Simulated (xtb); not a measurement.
xtb input (GFN2-xTB):

```bash
xtb mol.xyz --gfn 2 --sp --chrg 1 --uhf 1
```
mol.xyz:
```
2

O     -0.00000000    -0.00000000    -1.58507744
Te     0.00000000     0.00000000     0.24385807
```

End of the output:

```
         :::::::::::::::::::::::::::::::::::::::::::::::::::::
         ::                     SUMMARY                     ::
         :::::::::::::::::::::::::::::::::::::::::::::::::::::
         :: total energy              -6.472324000316 Eh    ::
         :: gradient norm              0.082641213756 Eh/a0 ::
         :: HOMO-LUMO gap              0.000000000002 eV    ::
         ::.................................................::
         :: SCC energy                -6.478668334032 Eh    ::
         :: -> isotropic ES            0.208902343480 Eh    ::
         :: -> anisotropic ES         -0.012041819711 Eh    ::
         :: -> anisotropic XC         -0.012939026744 Eh    ::
         :: -> dispersion             -0.000439027948 Eh    ::
         :: repulsion energy           0.006344333716 Eh    ::
         :: add. restraining           0.000000000000 Eh    ::
         :: total charge               1.000000000000 e     ::
         :::::::::::::::::::::::::::::::::::::::::::::::::::::

           -------------------------------------------------
          |                Property Printout                |
           -------------------------------------------------

    * Orbital Energies and Occupations

         #    Occupation            Energy/Eh            Energy/eV
      -------------------------------------------------------------
         1        2.0000           -1.3123825             -35.7117
         2        2.0000           -1.0637415             -28.9459
         3        2.0000           -0.9366688             -25.4881
         4        2.0000           -0.9265220             -25.2119
         5        2.0000           -0.9265220             -25.2119
         6        0.5000           -0.8025975             -21.8398 (HOMO)
Note: The following floating-point exceptions are signalling: IEEE_UNDERFLOW_FLAG IEEE_DENORMAL
normal termination of xtb
         7        0.5000           -0.8025975             -21.8398 (LUMO)
         8                         -0.6166048             -16.7787
         9                         -0.4702392             -12.7959
        10                         -0.4702392             -12.7959
        11                         -0.4185110             -11.3883
        12                         -0.4185110             -11.3883
        13                         -0.0779237              -2.1204
      -------------------------------------------------------------
                  HL-Gap            0.0000000 Eh            0.0000 eV
             Fermi-level           -0.8335787 Eh          -22.6828 eV

     #   Z          covCN         q      C6AA      α(0)
     1   8 O        0.795     0.377    10.917     4.429
     2  52 Te       0.795     0.623   381.413    36.402

 Mol. C6AA /au·bohr⁶  :        515.462416
 Mol. C8AA /au·bohr⁸  :      44509.702182
 Mol. α(0) /au        :         40.830453

Wiberg/Mayer (AO) data.
largest (>0.10) Wiberg bond orders for each atom

 ---------------------------------------------------------------------------
     #   Z sym  total        # sym  WBO       # sym  WBO       # sym  WBO
 ---------------------------------------------------------------------------
     1   8 O    2.658 --     2 Te   2.658
     2  52 Te   2.658 --     1 O    2.658
 ---------------------------------------------------------------------------

Topologies differ in total number of bonds
Writing topology from bond orders to xtbtopo.mol

molecular dipole:
                 x           y           z       tot (Debye)
 q only:        0.000       0.000      -0.841
   full:        0.000      -0.000       0.564       1.433
molecular quadrupole (traceless):
                xx          xy          yy          xz          yz          zz
 q only:       -1.757       0.000      -1.757       0.000       0.000       3.513
  q+dip:       -1.825       0.000      -1.825      -0.000       0.000       3.650
   full:        0.347       0.000       0.347      -0.000       0.000      -0.694

           -------------------------------------------------
          | TOTAL ENERGY               -6.472324000316 Eh   |
          | GRADIENT NORM               0.082641213756 Eh/α |
          | HOMO-LUMO GAP               0.000000000002 eV   |
           -------------------------------------------------

------------------------------------------------------------------------
------------------------------------------------------------------------
 total:
 SCF:
```
